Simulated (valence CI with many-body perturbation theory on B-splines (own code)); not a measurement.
## Level structure of Bh IV

Calculated by configuration interaction combined with many-body perturbation theory (CI+MBPT): four valence electrons over a frozen Dirac-Fock core [Rn] 5f14, radial functions for each j: 7 s, 7 p, 8 d, 6 f, 4 g, 1 h, with the one-electron correlation potential Σ1, the two-electron term Σ2, the three-electron term Σ3, Breit, model QED; selected CI, second order for the rest (own B-spline code, finite nucleus).

No measured levels were compared; by estimate terms of the open shell hold to 2 to 4 % of their energy, and close levels can change places; different configurations can be misplaced against each other by 1,000 to 8,000 cm⁻¹. Among the levels kept, up to 340 cm⁻¹ of a level comes from second order outside the variational space, and about a tenth of that is noise between levels of different J, which matters for small intervals.

Levels 46 to 90 of 209, with energies above the lowest level, (6d3/2^4) J=0. "Leading %" is the weight of the configuration and term that name the level; weights of strongly mixed levels are sums over their largest components and can fall short. In the jj column 3d3/2^4 stands for four electrons in 3d with j = 3/2. Lifetimes count E1, E2, E3, M1 and M2 decay at the calculated energies, and are blank where another channel may lead or the interval is too uncertain; long ones can be off by a factor of two.

```
No.  Configuration  Term  J  E (cm⁻¹)  Leading %                  Leading jj  Lifetime      g
 46         6d3 7s    3D  2     51927         31      6d3/2^2 6d5/2^2 (40 %)            1.148
 47            6d4    3H  6     53912         35        6d3/2 6d5/2^3 (66 %)   16.7 ms  1.112
 48         6d3 7s    3F  4     54822         27     6d3/2 6d5/2^2 7s (40 %)   12.9 ms  1.074
 49         6d3 7s    3F  3     55080         25     6d3/2 6d5/2^2 7s (42 %)   9.19 ms  1.072
 50            6d4    3F  2     55250         15      6d3/2^2 6d5/2^2 (28 %)            1.019
 51         6d3 7s    1H  5     55885         42     6d3/2 6d5/2^2 7s (74 %)   14.8 ms  1.069
 52         6d3 7s    3F  2     55949         41     6d3/2 6d5/2^2 7s (28 %)            0.924
 53         6d3 7s    3D  3     58043         46     6d3/2 6d5/2^2 7s (55 %)   7.93 ms  1.247
 54         6d3 7s    3F  4     58884         34      6d3/2^2 6d5/2^2 (27 %)   9.99 ms  1.139
 55            6d4    3P  1     59519         37        6d3/2 6d5/2^3 (44 %)            1.317
 56         6d3 7s    3F  3     59655         46     6d3/2 6d5/2^2 7s (47 %)   8.63 ms  1.122
 57         6d3 7s    3P  0     59738         44     6d3/2 6d5/2^2 7s (41 %)   7.30 ms       
 58         6d3 7s    1P  1     60889         28     6d3/2 6d5/2^2 7s (33 %)            1.072
 59            6d4    3F  2     62277         31      6d3/2^2 6d5/2^2 (44 %)            1.150
 60         6d3 7s    1H  5     62671         42           6d5/2^3 7s (56 %)   7.47 ms  1.125
 61            6d4    1S  0     62706         41        6d3/2 6d5/2^3 (47 %)   5.54 ms       
 62         6d3 7s    3D  2     63611         16     6d3/2 6d5/2^2 7s (24 %)            1.077
 63         6d3 7p   3F°  2     64604         30        6d3/2^3 7p1/2 (74 %)   4.27 ns  0.676
 64        6d2 7s2    3F  4     67513         34     6d3/2 6d5/2^2 7s (40 %)   9.06 ms  1.194
 65            6d4    3F  3     67690         49        6d3/2 6d5/2^3 (61 %)   7.79 ms  1.125
 66         6d3 7s    3D  2     69652         23     6d3/2 6d5/2^2 7s (47 %)   2.47 ms  1.148
 67         6d3 7s    3D  1     69842         32     6d3/2 6d5/2^2 7s (49 %)   6.22 ms  1.099
 68            6d4    3F  4     71724         31           6d5/2^3 7s (35 %)   4.64 ms  1.145
 69            6d4    3P  2     71837         22     6d3/2 6d5/2^2 7s (48 %)   5.46 ms  1.215
 70         6d3 7p   3D°  1     72130         41        6d3/2^3 7p1/2 (74 %)   1.24 ns  0.553
 71         6d3 7s    3D  3     73460         28        6d3/2 6d5/2^3 (38 %)   5.44 ms  1.135
 72            6d4    3P  0     73476         50      6d3/2^2 6d5/2^2 (59 %)   10.9 ms       
 73            6d4    3P  1     74749         44        6d3/2 6d5/2^3 (48 %)   1.21 ms  1.173
 74            6d4    1G  4     75007         56        6d3/2 6d5/2^3 (58 %)   5.46 ms  1.044
 75        6d2 7s2    3P  2     77807         35        6d3/2 6d5/2^3 (32 %)            1.305
 76         6d3 7s    3D  1     78104         40           6d5/2^3 7s (63 %)   2.39 ms  0.996
 77      6d2 7s 7p   5G°  2     78163         52     6d3/2^2 7s 7p1/2 (73 %)   2.43 ns  0.484
 78        6d2 7s2    1G  4     78189         33         6d5/2^2 7s^2 (43 %)   4.16 ms  1.099
 79         6d3 7s    3D  2     78860         32           6d5/2^3 7s (49 %)            1.089
 80         6d3 7p   5G°  3     79548         41  6d3/2^2 6d5/2 7p1/2 (67 %)   2.61 ns  0.999
 81         6d3 7p   3D°  2     80111         24  6d3/2^2 6d5/2 7p1/2 (85 %)   1.64 ns  0.999
 82         6d3 7s    1F  3     81446         37           6d5/2^3 7s (56 %)   4.11 ms  1.148
 83         6d3 7p   3D°  1     82388         35  6d3/2^2 6d5/2 7p1/2 (76 %)   1.93 ns  0.898
 84         6d3 7p   3P°  0     82631         29  6d3/2^2 6d5/2 7p1/2 (78 %)   1.92 ns       
 85      6d2 7s 7p   5G°  3     83361         32     6d3/2^2 7s 7p1/2 (51 %)   2.21 ns  0.958
 86        6d2 7s2    1S  0     84006         42         6d5/2^2 7s^2 (51 %)   1.30 ms       
 87         6d3 7p   5F°  2     85212         15  6d3/2^2 6d5/2 7p1/2 (56 %)   1.61 ns  1.085
 88         6d3 7p   3G°  4     85554         26  6d3/2^2 6d5/2 7p1/2 (81 %)   1.63 ns  1.037
 89         6d3 7p   3G°  5     87091         23  6d3/2^2 6d5/2 7p1/2 (86 %)   1.92 ns  1.060
 90         6d3 7s    1D  2     87373         36           6d5/2^3 7s (30 %)    643 μs  1.093
```

Where two levels of one J and parity lie close, their mixing, g and order are uncertain.

The run behind this took 5.8 min on one thread of Intel Xeon Platinum 8488C (Sapphire Rapids). The host was shared with other jobs, which can slow a run.
